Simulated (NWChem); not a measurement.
System: bifluoride (HF₂ anion); SMILES of its parts F.[F-]

```xyz
3

F      0.0000     0.0000    -1.1503
H      0.0000     0.0000     0.0000
F      0.0000     0.0000     1.1503
```
Atoms are numbered in this order, from 1.

Computed with NWChem. All runs use the structure optimised with B3LYP/def2-SVPD. B3LYP is NWChem's, with the RPA form of VWN correlation. Level: B3LYP/aug-cc-pVDZ with SMD (1 M gas to 1 M solution), gas-phase geometry. Reactions with the solvent are ignored.

Q: Among these, which solvent gives the highest value of “cavity-dispersion-structure term (kcal/mol)”?
A) water
B) dimethyl sulfoxide
C) n-hexane
D) cyclohexane

A: A, water. Values: n-hexane 0.6; cyclohexane 0.9; dimethyl sulfoxide 1.5; water 2.7
